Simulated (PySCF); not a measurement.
Isomers of C7H6N2, one conformer each; single-point electronic energies without zero-point terms and without any empirical dispersion term.

Computed with PySCF at PBE0/pcSseg-1, non-relativistic, each on one gas-phase PBE0-D3(BJ)/def2-SVP geometry that isn't relaxed in the solvent. The solvent is an IEF-PCM continuum (van der Waals radii × 1.2). Specific hydrogen bonds and non-electrostatic terms are outside this model.

```csv
isomer,"relative energy, gas (kcal/mol)",dipole (D)
`c1ccc2[nH]ncc2c1`,0.0,1.74
`n1cn2c(c1)cccc2`,1.3,3.46
```

Question: How do the relative energies look in chloroform (ε = 4.711)?

Answer: 
| isomer | relative energy, solvent (kcal/mol) | E(solvent) − E(gas) (kcal/mol) | dipole in solvent (D) |
| --- | --- | --- | --- |
| `c1ccc2[nH]ncc2c1` | 0.0 | -5.4 | 2.19 |
| `n1cn2c(c1)cccc2` | 1.2 | -5.6 | 4.43 |

The order is unchanged. The gains span 0.2 kcal/mol, the gas-phase energies 1.3 kcal/mol.

Time and hardware: 4 timed runs behind this (PBE0/pcSseg-1 NMR shielding; inputs of 15 atoms) took 22 to 61 s of wall time each, on one thread (processor not recorded).
